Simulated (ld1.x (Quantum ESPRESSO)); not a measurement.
# Building the TM potential for Pu (Z = 94) (LDA (PZ), scalar-relativistic).

* Element: Pu
* Generator: ld1.x (Quantum ESPRESSO) 7.5
* Type: norm-conserving Troullier–Martins (Kleinman–Bylander form)
* Functional: LDA (PZ)
* Relativity: scalar-relativistic
* Frozen core: [Xe] 4f14 5d10
* Valence charge: 16
* Reference configuration: 5f6 6s2 6p6 6d0 7s1.5 7p0 (charge +0.5)
* Partial waves: 6s (bound): rc 1.65 bohr; 6p (bound): rc 1.16 bohr; 6d (bound, empty): rc 4.20 bohr; 5f (bound): rc 1.10 bohr
* Local potential: all-electron potential smoothed inside 3.45 bohr (lloc = -1)
* Core correction: Bessel-smoothed model core, default radius (core density twice the valence density)

Occupied shells without a wave of their own: 7s. They enter only through the test configuration that unscreens the potential, and ld1.x also counts them in the model core charge.

- Cutoffs needed: 230 Ry and over 300 Ry (the cutoffs (Ry, on a coarse ladder) from which the occupation-weighted sum of valence levels, in a spherical-Bessel basis at the reference potential, stays within 10 and 1 mRy of its value at 400 Ry)
- Ghost test: no extra level below or beside the all-electron valence levels (s, p, d, f tested) (spherical-Bessel basis up to 400 Ry, 20 bohr box)
- Largest excitation error: -434 meV (all-electron minus pseudo) for 5f4 6s2 6p6 6d0 7s0 7p0, out of 7 test configurations

The potential misses its own reference levels by up to 0.3 eV. ld1.x takes every shell without a wave as core, so the model core holds the 7s electrons as well and exchange and correlation see them twice. This cancels in the reference configuration, but the file is broken for other ones, and its errors say nothing about a proper core correction.

Cost: the run behind this needed 3.6 s (wall time) on one thread (processor not recorded).
